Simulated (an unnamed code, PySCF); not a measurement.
In(H)(Br)(Et) (C2H6BrIn), SMILES [InH]([Br])[CH2]C. Atoms are numbered in the order given.

```xyz
10

In    -0.2940    -0.6098    -0.1922
H     -0.9905    -1.9599     0.6199
Br     0.4962     1.1552     1.4199
C      0.0702    -0.0532    -2.2499
C     -0.3499    -1.0710    -3.3005
H      1.1479     0.1721    -2.3045
H     -0.4449     0.9121    -2.3855
H     -1.4292    -1.2872    -3.2634
H      0.1756    -2.0318    -3.1836
H     -0.1310    -0.7084    -4.3192
```
Charge 0, spin multiplicity 1.

Geometry optimised at PBE0-D3(BJ)/def2-SVP. The structure was generated by enumeration; whether it is a known compound was not checked. The def2 effective core potentials stand for the cores of In; spin–orbit coupling is left out. One conformer was computed; it need not be the lowest.

Two levels are set side by side: PBE-D3(BJ)/def2-SVP (unnamed code) and PBE0-D3(BJ)/def2-SVP (unnamed code). Each level has its own optimised geometry; the coordinates shown are those of the second. Frequencies come from the Hessian of PySCF at each geometry. Differences are taken from unrounded values.

```json
[
 {"quantity": "mean bond length (Å)", "PBE0-D3(BJ)": "1.493"},
 {"quantity": "bond In1–Br3 (Å)", "PBE0-D3(BJ)": "2.518"},
 {"quantity": "bond In1–C4 (Å)", "PBE0-D3(BJ)": "2.163"},
 {"quantity": "bond C4–C5 (Å)", "PBE0-D3(BJ)": "1.522"},
 {"quantity": "bond In1–H2 (Å)", "PBE0-D3(BJ)": "1.723"},
 {"quantity": "bond C4–H6 (Å)", "PBE0-D3(BJ)": "1.102"},
 {"quantity": "bond C4–H7 (Å)", "PBE0-D3(BJ)": "1.102"},
 {"quantity": "bond C5–H8 (Å)", "PBE0-D3(BJ)": "1.101"},
 {"quantity": "bond C5–H9 (Å)", "PBE0-D3(BJ)": "1.101"},
 {"quantity": "bond C5–H10 (Å)", "PBE0-D3(BJ)": "1.103"},
 {"quantity": "highest harmonic wavenumber (cm⁻¹)", "PBE0-D3(BJ)": "3146"},
 {"quantity": "mean harmonic wavenumber (cm⁻¹)", "PBE0-D3(BJ)": "1302"},
 {"quantity": "zero-point energy (kcal/mol)", "PBE0-D3(BJ)": "44.66"}
]
```

Problem. What does PBE-D3(BJ) give, and how far is it from PBE0-D3(BJ)? (The exact figures need the calculation; the answer reports its results.)

Solution. 
```
quantity                            PBE-D3(BJ)  PBE-D3(BJ) minus PBE0-D3(BJ)
----------------------------------  ----------  ----------------------------
mean bond length (Å)                     1.505                         0.012
bond In1–Br3 (Å)                         2.540                         0.023
bond In1–C4 (Å)                          2.185                         0.022
bond C4–C5 (Å)                           1.528                         0.007
bond In1–H2 (Å)                          1.739                         0.016
bond C4–H6 (Å)                           1.110                         0.008
bond C4–H7 (Å)                           1.110                         0.008
bond C5–H8 (Å)                           1.109                         0.008
bond C5–H9 (Å)                           1.109                         0.008
bond C5–H10 (Å)                          1.112                         0.009
highest harmonic wavenumber (cm⁻¹)        3059                           -88
mean harmonic wavenumber (cm⁻¹)           1258                           -43
zero-point energy (kcal/mol)             43.18                         -1.48
```

Exact exchange shortens and stiffens bonds; PBE has none. Differences between two approximate levels are no errors against the true value.
